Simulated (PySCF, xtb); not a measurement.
Mg(Me)(OMe) (C2H6MgO), SMILES [CH3][Mg][O]C.

GFN2-xTB in xtb at its own geometry gives an orbital gap of 2.45 eV and a dipole moment of 3.22 D.

Geometry: PBE0-D3(BJ)/def2-SVP. One conformer was computed; it need not be the lowest.

What does r2SCAN/def2-TZVP (PySCF) give? (An estimate is asked for; the answer gives what the named calculation found.)

gap 4.74 eV (levels -5.75 and -1.01 eV), dipole 0.46 D.
